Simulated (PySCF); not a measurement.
The aim was a calculation of dichloromethane (CH2Cl2), singlet, geometry from GFN2-xTB with MP2/6-31G in PySCF.

The PySCF input:
```python
from pyscf import gto, scf, mp

mol = gto.M(
    atom='''
C 
Cl 1 1.771539
Cl 5 1.771539 2 111.221637
H  1 1.088825 3 108.387986 2 119.057560
H  1 1.088825 4 112.095011 3 -119.585360
''',
    basis='6-31g',
    charge=0,
    spin=0,
    verbose=3,
)

mf = scf.RHF(mol)
mf.kernel()

pt = mp.MP2(mf)
pt.kernel()
print('E(MP2) = %.10f' % pt.e_tot)
```

Output, abridged:

```
Traceback (most recent call last):
  File "input.py", line 3, in <module>
  File "site-packages/pyscf/gto/mole.py", line 119, in M
  File "site-packages/pyscf/gto/mole.py", line 2558, in build
  File "site-packages/pyscf/gto/mole.py", line 392, in format_atom
  File "site-packages/pyscf/gto/mole.py", line 4050, in from_zmatrix
IndexError: list index out of range
```

Question: Why isn't this the intended calculation, and what should change?

Answer: Row 3 of the Z-matrix refers to an atom that comes later. The run stops with an error: `IndexError: list index out of range`. Mend: refer to earlier atoms only.
```diff
 Cl 1 1.771539
-Cl 5 1.771539 2 111.221637
+Cl 1 1.771539 2 111.221637
 H  1 1.088825 3 108.387986 2 119.057560
```
The mended run converges to -958.10212 Eh.
